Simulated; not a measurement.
Reactions of `C=[CH][InH][CH3]`.

Computed with an electronic-structure code on PBE0-D4/def2-TZVP structures; ΔE is electronic, products minus reactants. CCSD(T)/CBS is the MP2 limit (def2-TZVPP, def2-QZVPP) plus CCSD(T) − MP2 in def2-TZVPP, frozen cores. This one scheme is used for every species. DFT in def2-TZVPP. Triplets are unrestricted, without spin–orbit coupling. Elements past krypton have def2 core potentials. For Br, In, Se outer-core shells are correlated without core-valence functions, which leaves a few kJ/mol of doubt a bond. Scalar relativity is left out up to krypton. One conformer a species, not always the lowest. Close contacts that the SMILES don't draw, and that count in the energies: Br···In 3.07 Å in `[CH3][InH][CH2]Br`.

```csv
reaction,CCSD(T)/CBS(def2) (kJ/mol)
`C=[CH][InH][CH3]` + `CCO` → `CC[O][InH][CH3]` + `C=C`,-61
`C=[CH][InH][CH3]` + `[SiH3]S` → `[CH3][InH][S][SiH3]` + `C=C`,-132
`C=[CH][InH][CH3]` + `N#CC[SeH]` → `C[Se]CC#N` + `C=[CH][InH2]`,15
`C=[CH][InH][CH3]` + `CC(C)(C)C(=O)O` → `COC(=O)C(C)(C)C` + `C=[CH][InH2]`,?
`C=[CH][InH][CH3]` + HCl → `C=[CH][InH][Cl]` + CH₄,-164
`C=[CH][InH][CH3]` + `CBr` → `[CH3][InH][CH2]Br` + `C=C`,-6
`C=[CH][InH][CH3]` + PH₃ → `[CH3][InH][PH2]` + `C=C`,-72
`C=[CH][InH][CH3]` → `C=[CH][InH2]` + `[CH2]` (triplet),463
`C=[CH][InH][CH3]` + `Oc1ccccc1` → `C=COc1ccccc1` + `[CH3][InH2]`,?
`C=[CH][InH][CH3]` + H–F → `C=[CH][InH][F]` + CH₄,?
```

(1) Fill in the missing values. (Best estimate.)

Largest T1 diagnostic: 0.015, for `C=[CH][InH][F]`.

Answers

(1) The program gave: `C=[CH][InH][CH3]` + `CC(C)(C)C(=O)O` → `COC(=O)C(C)(C)C` + `C=[CH][InH2]`: +70.0 kJ/mol; `C=[CH][InH][CH3]` + `Oc1ccccc1` → `C=COc1ccccc1` + `[CH3][InH2]`: +52.5 kJ/mol; `C=[CH][InH][CH3]` + H–F → `C=[CH][InH][F]` + CH₄: -106.9 kJ/mol.

Wall-clock times of runs on species here (2 to 20 atoms): PBE0-D4/def2-TZVPP single point (24 runs), 0.15 to 13 s each on 2 to 4 threads, plus one NVIDIA H100 GPU for 5 of the runs; PBE0-D4/def2-TZVP vibrational analysis (18 runs), 1.2 s to 4.8 min each on 2 to 4 threads, plus one NVIDIA H100 GPU for 2 of the runs. They ran on various AMD EPYC, Arm Neoverse and Intel Xeon processors (where recorded). Some hosts and some GPUs were shared, so the times are rough. The program was a development build.
